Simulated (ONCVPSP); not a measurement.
# Pseudopotential generation for rhenium: ONCV, PBE, scalar-relativistic.

The input file (ONCVPSP 4.0.1):

```
# ATOM AND REFERENCE CONFIGURATION
# atsym  z   nc   nv     iexc    psfile
  Re 75.00   10    3        4      upf
#
#   n    l    f
    1    0    2.00
    2    0    2.00
    2    1    6.00
    3    0    2.00
    3    1    6.00
    3    2   10.00
    4    0    2.00
    4    1    6.00
    4    2   10.00
    4    3   14.00
    5    0    2.00
    5    1    6.00
    5    2    5.00
#
# PSEUDOPOTENTIAL AND OPTIMIZATION
# lmax
    2
#
#   l,   rc,      ep,       ncon, nbas, qcut
    0    1.55    0.00    4    6    6.80
    1    1.25    0.00    3    6    7.50
    2    1.75    0.00    4    8    5.20
#
# LOCAL POTENTIAL
# lloc, lpopt,  rc(5),   dvloc0
    4    5    0.90    6.00
#
# VANDERBILT-KLEINMAN-BYLANDER PROJECTORs
# l, nproj, debl
    0    2    2.30
    1    3    2.40
    2    2    3.50
#
# MODEL CORE CHARGE
# icmod, fcfact, rcfact
    3    5.00    1.10
#
# LOG DERIVATIVE ANALYSIS
# epsh1, epsh2, depsh
   -5.00    5.00    0.04
#
# OUTPUT GRID
# rlmax, drl
    6.00    0.01
#
# TEST CONFIGURATIONS
# ncnf
    4
# nvcnf
#   n    l    f
    4
    5    0    2.00
    5    1    6.00
    5    2    5.00
    6    0    2.00
#
    4
    5    0    2.00
    5    1    6.00
    5    2    5.00
    6    0    1.00
#
    3
    5    0    2.00
    5    1    6.00
    5    2    4.00
#
    4
    5    0    2.00
    5    1    5.00
    5    2    5.00
    6    0    2.00
#
```

Command:

```bash
oncvpsp.x < Re.dat > Re.out
```

Resulting log (shortened: citation, most of the input echo, consistency checks and plot data are left out):

```
ONCVPSP  (Optimized Norm-Conservinng Vanderbilt PSeudopotential)
scalar-relativistic version 4.0.1

test_data: must have ncon+3 <= nbas <= ncon+5, l=   0
 for nproj=2
ERROR: test_data found   1 ERROR; stopping
```

The run stopped because the input breaks a rule of the program on the basis size: nbas must lie between ncon + 3 and ncon + 5.

The run took about 0.01 s on one core of a shared server CPU.
